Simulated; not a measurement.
Np III, 91 electrons, occupied as [Rn] 5f5.

Method: Dirac Kohn-Sham, BLYP, spin-unpolarised, spherical densities, finite nucleus; open shells fill j = l - 1/2 first; Fermi nuclear charge, rms radius 5.7436 fm; computed with a radial shooting solver on a logarithmic mesh with Libxc functionals.

Energy parts (eV):
| part | energy |
|---|---|
| total | -785341.66 |
| kinetic | 965981.66 |
| electron-nucleus | -2029648.02 |
| Hartree | 291640.28 |
| exchange-correlation | -13315.58 |

Orbitals (lengths in bohr, moments of r in powers of bohr; r(90%) holds 90 % of the orbital's charge):
| orbital | occ. | eigenvalue (eV) | r(90%) |
|---|---|---|---|
| 1s1/2 | 2 | -118753.3 | 0.0249 |
| 2s1/2 | 2 | -22279.32 | 0.0881 |
| 2p1/2 | 2 | -21516.31 | 0.0762 |
| 2p3/2 | 4 | -17476.66 | 0.0899 |
| 3s1/2 | 2 | -5650.489 | 0.214 |
| 3p1/2 | 2 | -5297.808 | 0.206 |
| 3p3/2 | 4 | -4364.459 | 0.232 |
| 3d3/2 | 4 | -3798.768 | 0.207 |
| 3d5/2 | 6 | -3610.445 | 0.214 |
| 4s1/2 | 2 | -1455.373 | 0.451 |
| 4p1/2 | 2 | -1294.867 | 0.453 |
| 4p3/2 | 4 | -1050.201 | 0.505 |
| 4d3/2 | 4 | -792.7358 | 0.512 |
| 4d5/2 | 6 | -747.8728 | 0.527 |
| 4f5/2 | 6 | -409.2828 | 0.534 |
| 4f7/2 | 8 | -397.4839 | 0.542 |
| 5s1/2 | 2 | -331.8276 | 0.923 |
| 5p1/2 | 2 | -268.8337 | 0.967 |
| 5p3/2 | 4 | -210.1919 | 1.08 |
| 5d3/2 | 4 | -117.6219 | 1.24 |
| 5d5/2 | 6 | -108.9396 | 1.28 |
| 5f5/2 | 5 | -14.2523 | 2.41 |
| 5f7/2 | 0 | -13.3676 | 2.51 |
| 6s1/2 | 2 | -59.5069 | 2.07 |
| 6p1/2 | 2 | -41.5163 | 2.35 |
| 6p3/2 | 4 | -32.3311 | 2.72 |
| 6d3/2 | 0 | -13.4094 | 4.22 |
| 6d5/2 | 0 | -12.8021 | 4.38 |
| 7s1/2 | 0 | -14.4880 | 5.05 |
| 7p1/2 | 0 | -10.7649 | 5.97 |
| 7p3/2 | 0 | -9.4575 | 6.64 |

The highest occupied level is 5f5/2 at -14.252 eV. The configuration is held as typed, so some empty levels lie below it. The density falls to 0.001 e/bohr^3 at r = 3.83 bohr.

The run behind this took 0.24 s (wall time) on one thread (processor not recorded).
